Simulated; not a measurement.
Consider the substitution at a C–Te bond: `CC[Te][SiH3]` + `BN=CO` → `B/N=C\OCC` + `[SiH3][TeH]`.

Gas-phase electronic energies from the program, PBE0-D4/def2-TZVP geometries. CBS: MP2 limit from def2 TZ/QZ plus the TZ coupled-cluster correction, frozen cores. Functionals use def2-TZVPP. Elements past krypton have def2 core potentials. For Te outer-core shells are correlated without core-valence functions, which leaves a few kJ/mol of doubt a bond. Each species was taken in one conformer, which may not be the lowest.

Q: Is it downhill or uphill in electronic energy at CCSD(T)/CBS, and by how much? (Estimate.)

A: Computed: Uphill: ΔE = +52.2 kJ/mol.

Q: What do these levels give: PBE0-D4, ωB97X-V, ωB97M-V, SCS-MP2/def2-TZVPP, MP2/def2-QZVPP, CCSD/CBS(def2)? (Best estimate.)

A: The calculation gave: PBE0-D4 45.7, ωB97X-V 38.3, ωB97M-V 42.2, SCS-MP2/def2-TZVPP 50.0, MP2/def2-QZVPP 61.1, CCSD/CBS(def2) 49.3 kJ/mol.

Largest T1 diagnostic among the species: 0.015.

The D4 term adds +6.5 kJ/mol with B3LYP and +3.3 kJ/mol with PBE0; it sums over pairs of atoms, weighted by their polarisabilities, and B3LYP, whose exchange is more repulsive, gets the larger term. In def2-TZVPP, CCSD(T) changes the Hartree–Fock value by +18.1 kJ/mol (the triples alone add +2.9 kJ/mol) and MP2 changes it by +29.7 kJ/mol.

B3LYP here is the variant with VWN-RPA as its local correlation; programs differ in this.

Wall times of runs on species here (6 to 14 atoms): PBE0-D4/def2-TZVPP single point (4 runs), 1.9 to 6 s each; B97M-V/def2-TZVPP single point (3 runs), 7.5 to 18 s each; PBE0-D4/def2-TZVP relaxation (4 runs), 12 s to 2.2 min each; CCSD(T)/def2-TZVPP single point (4 runs), 27 s to 9.7 min each. They ran on 2 to 4 threads of Arm Neoverse N1 or Intel Xeon Platinum 8488C (where recorded). Some hosts were shared, so the times are rough. The program was a development build.
